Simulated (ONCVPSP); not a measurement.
## How hard is this W ONCV potential?

| Item | Value |
| --- | --- |
| Element | W (Z = 74) |
| Generator | ONCVPSP 4.0.1 |
| Type | optimised norm-conserving Vanderbilt (ONCV) |
| Functional | PBE |
| Relativity | scalar-relativistic |
| Frozen core | [Xe] 4f14 |
| Valence charge | 6 |
| Reference configuration | 5d4 6s2 |
| Partial waves | 6s: rc 2.25 bohr, ncon 4, nbas 8, qcut 2.3 1/bohr, 2 projectors, debl 0.9 Ha; p scattering state at 0.03 Ha: rc 3.00 bohr, ncon 3, nbas 6, qcut 2.9 1/bohr, 2 projectors, debl 3.8 Ha; 5d: rc 2.85 bohr, ncon 5, nbas 10, qcut 4.6 1/bohr, 3 projectors, debl 0.8 Ha |
| Local potential | polynomial inside 1.55 bohr (lpopt 5, dvloc0 0 Ha) |
| Core correction | polynomial model core, fcfact 0.4 |

In the p channel the program set the typed energies aside and used 0.050, 3.850 Ha.

Task: For each optimised wave give the share of its norm inside rc, the residual kinetic energy above qcut (Ha) and the cutoffs (Ha) for errors of 10, 1, 0.1 and 0.01 mHa per electron.

Result:

```json
{"wave": "6s", "norm inside rc": "0.202", "residual KE": "2.8e-03", "10 mHa": "2.0", "1 mHa": "4.1", "0.1 mHa": "13.7", "0.01 mHa": "32.9"}
{"wave": "s projector 2", "norm inside rc": "0.198", "residual KE": "3.1e-02", "10 mHa": "6.0", "1 mHa": "38.1", "0.1 mHa": "46.9", "0.01 mHa": "59.9"}
{"wave": "p projector 1", "norm inside rc": "0.377", "residual KE": "2.5e-05", "10 mHa": "1.4", "1 mHa": "2.7", "0.1 mHa": "3.7", "0.01 mHa": "6.8"}
{"wave": "p projector 2", "norm inside rc": "0.149", "residual KE": "1.5e-01", "10 mHa": "13.8", "1 mHa": "20.0", "0.1 mHa": "36.5", "0.01 mHa": "77.7"}
{"wave": "5d", "norm inside rc": "0.825", "residual KE": "1.6e-04", "10 mHa": "7.5", "1 mHa": "9.2", "0.1 mHa": "12.9", "0.01 mHa": "42.4"}
{"wave": "d projector 2", "norm inside rc": "0.119", "residual KE": "2.1e-04", "10 mHa": "7.1", "1 mHa": "9.3", "0.1 mHa": "12.1", "0.01 mHa": "33.2"}
{"wave": "d projector 3", "norm inside rc": "0.288", "residual KE": "1.3e-03", "10 mHa": "8.8", "1 mHa": "11.0", "0.1 mHa": "16.5", "0.01 mHa": "36.4"}
```

The occupied waves need 9.2 Ha and 14 Ha for 1 and 0.1 mHa. The cutoffs count occupied waves only; projector 2 of the s channel, the hardest unoccupied one, needs 38 Ha at the loose tolerance. Note: ghosts flagged at negative energy: s at -38.1 eV; GHOST(+) flagged for p at 62.0 eV. A true bound ghost makes a file unfit for plane-wave use.

Run time: the ONCVPSP run behind this took 5.7 s on one thread (processor not recorded).
